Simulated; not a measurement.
Reactions of C$_{3}$H$_{7}$BO$_{2}$, SMILES `CCBC(=O)O`.

Isolated molecules relaxed with PBE0-D4/def2-TZVP; ΔE leaves out vibrations. CCSD(T)/CBS adds triple-zeta CCSD(T) − MP2 to the extrapolated MP2 energy (def2 sets, frozen cores). This one scheme is used for every species, atoms too. Functionals use def2-TZVPP. Open shells (•) are unrestricted, without spin–orbit coupling. Spin–orbit coupling would lower the free atoms: a little for B, C, O. Elements past krypton have def2 core potentials. Bonds to In, Sn are less sure, by a few kJ/mol each and by 10 to 20 or more in all where they break to atoms, as the def2 sets lack core-valence functions. Each species was taken in one conformer, which may not be the lowest.

```tsv
reaction	CCSD(T)/CBS(def2) (kcal/mol)
`CCBC(=O)O` → `BC(=O)O` + `C=C`	37.1
`CCBC(=O)O` + CH₃NH₂ → `CCBNC` + `O=CO`	?
`CCBC(=O)O` + `[SnH4]` → `CC[BH][SnH3]` + `O=CO`	3.3
`CCBC(=O)O` + H₂ → `BC(=O)O` + `CC`	-2.4
`CCBC(=O)O` + `[CH3][In]([OH])[Cl]` → `CC[O][In]([CH3])[Cl]` + `BC(=O)O`	20.5
`CCBC(=O)O` → B• + 3 C• + 7 H• + 2 O•	1269.3
`CCBC(=O)O` + `[SiH3]S` → `CCBS[SiH3]` + `O=CO`	-19.6
`CCBC(=O)O` + `[AlH3]` → `CC[BH][AlH2]` + `O=CO`	?
`CCBC(=O)O` + `N[SiH3]` → `CCN[SiH3]` + `BC(=O)O`	19.3
`CCBC(=O)O` → `[BH]CC`• + `O=[C]O`•	?
```

**Question.** Fill in the missing values. (Estimate.)

**Answer.** Computed: `CCBC(=O)O` + CH₃NH₂ → `CCBNC` + `O=CO`: -33.8 kcal/mol; `CCBC(=O)O` + `[AlH3]` → `CC[BH][AlH2]` + `O=CO`: +9.9 kcal/mol; `CCBC(=O)O` → `[BH]CC`• + `O=[C]O`•: +106.5 kcal/mol.

Largest T1 diagnostic: 0.022, for `O=[C]O`•.

Wall-clock times of runs on species here (2 to 15 atoms): PBE0-D4/def2-TZVPP single point (20 runs), 0.05 to 10 s each on 2 to 4 threads, plus one NVIDIA H100 GPU for one of the runs; PBE0-D4/def2-TZVP vibrational analysis (16 runs), 0.15 s to 5 min each on 2 to 4 threads. They ran on various AMD EPYC and Arm Neoverse processors (where recorded). Some hosts and some GPUs were shared with other jobs. The program was a development build.
